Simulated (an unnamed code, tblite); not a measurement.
Removing an electron: In(H2S)Et3 (C6H17InS). Total charge 0; singlet. Geometry: r2SCAN-D4/def2-SVP. The unnamed code, gas phase; energy differences of separate SCF runs; the oxidised species was run as a doublet alone.

Cartesian coordinates in Å:
```
In 0.1665 0.2385 0.0788
S -1.1653 -1.2993 -2.0196
H -0.1221 -1.1623 -2.8700
H -0.6960 -2.4770 -1.5466
C 1.6252 -1.3748 0.4676
C 2.7022 -1.0043 1.4892
H 2.0944 -1.6468 -0.4960
H 1.0705 -2.2690 0.8073
H 3.4229 -1.8248 1.6641
H 3.2920 -0.1290 1.1663
H 2.2684 -0.7509 2.4720
C -1.6342 0.3484 1.3390
C -2.2596 -1.0158 1.6293
H -2.3623 1.0167 0.8458
H -1.3552 0.8503 2.2840
H -3.1525 -0.9460 2.2785
H -2.5883 -1.5246 0.7042
H -1.5511 -1.6969 2.1329
C 0.6872 1.8861 -1.2866
C -0.5226 2.5296 -1.9628
H 1.4031 1.5036 -2.0366
H 1.2456 2.6404 -0.7030
H -0.2426 3.3564 -2.6421
H -1.0960 1.8054 -2.5692
H -1.2304 2.9462 -1.2265
```

In the def2 sets In takes a core potential; there is no spin–orbit coupling. The xTB rows come from tblite.

(1) Estimate orbital energies and vertical ionisation energies at: GFN1-xTB; GFN2-xTB; PBE0-D4/def2-TZVP; CAM-B3LYP-D4/def2-TZVP.

## Answers

(1) 
| level | −HOMO (eV) | vertical IE (eV) | −LUMO (eV) | HOMO–LUMO gap (eV) |
| --- | --- | --- | --- | --- |
| GFN1-xTB | 9.96 | 12.25 | 5.31 | 4.65 |
| GFN2-xTB | 9.44 | 11.75 | 6.28 | 3.16 |
| PBE0-D4/def2-TZVP | 6.16 | 7.77 | 0.35 | 5.81 |
| CAM-B3LYP-D4/def2-TZVP | 7.45 | 7.98 | -0.61 | 8.06 |

Relaxing the oxidised species (r2SCAN-D4/def2-SVP) changes its energy by -0.85 eV at PBE0-D4/def2-TZVP, so the adiabatic ionisation energy to this nearest minimum is 6.92 eV.  Run but left out: PBE-D4/def2-TZVP (charge +1 doublet: an occupied level 0.28 eV above an empty one).  Raw xTB energy differences between charge states are shifted by several eV; the methods need an empirical correction for them.

Wall times with 25 atoms in the input: CAM-B3LYP-D4/def2-TZVP single point in the unnamed code (2 runs), 16 to 53 s each on 4 threads; PBE0-D4/def2-TZVP single point in the unnamed code (3 runs), 20 s to 2.1 min each on 4 threads. They ran on Arm Neoverse V2. The times give a sense of scale, and aren't a controlled comparison. The hosts were shared, so the times are rough. The unnamed code was a development build.
